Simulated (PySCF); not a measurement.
ClF2H2InS, neutral, multiplicity 1. Atoms are numbered in the order given.

```xyz
7

In     0.2756    -0.2085     0.0000
F      1.1142     0.5639     1.6329
F      1.1142     0.5639    -1.6329
Cl    -0.8422    -2.2629     0.0000
S     -1.1729     2.1202     0.0000
H     -0.2390     2.3072    -0.9890
H     -0.2390     2.3072     0.9890
```

Coordinates come from a PBE-D3(BJ)/def2-SVP optimisation. The def2 effective core potentials stand for the cores of In; spin–orbit coupling is left out.

All values below come from PBE/def2-TZVP (PySCF).

Symmetry labels are those of the subgroup Cs that the program uses (full group Cs).

Computed valence orbital energies around the gap with their symmetry:
```
orbital  symmetry  energy (eV)
-------  --------  -----------
HOMO−7         A'        -9.41
HOMO−6         A'        -9.19
HOMO−5         A"        -8.54
HOMO−4         A"        -8.46
HOMO−3         A'        -8.45
HOMO−2         A'        -8.14
HOMO−1         A'        -7.90
HOMO           A"        -7.86
LUMO           A'        -3.52
LUMO+1         A"        -1.81
LUMO+2         A'        -1.30
LUMO+3         A'        -0.99
```
